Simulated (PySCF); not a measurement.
BaCl2, charge -1, doublet, at a GFN2-xTB geometry (such geometries of metal compounds can be far from the true shape) (a state made from the parent by changing its charge; the spin is typed, not shown lowest) (core potentials on Ba).

PySCF was given this input:
```python
from pyscf import gto, scf, dft

mol = gto.M(
    atom='''
Ba    0.003386    0.004122    0.004676
Cl    1.854846    0.443651   -1.752226
Cl   -1.866002   -0.457230    1.736823
''',
    basis='def2-svp',
    ecp={'Ba': 'def2-svp'},
    charge=-1,
    spin=1,
    verbose=4,
)

mf = dft.UKS(mol)
mf.xc = 'camb3lyp'
mf.kernel()
mf.analyze()
```

Q: Estimate the nuclear repulsion energy that CAMB3LYP/def2-SVP in PySCF returns for this input.

A: 98.9939 Eh

Q: What is the computed <S^2> (CAMB3LYP/def2-SVP)?

A: 0.750

Q: Estimate the total energy that CAMB3LYP/def2-SVP returns for this input.

A: -945.7434 Eh

These values belong to the state on which the SCF converged, which isn't shown to be the lowest.
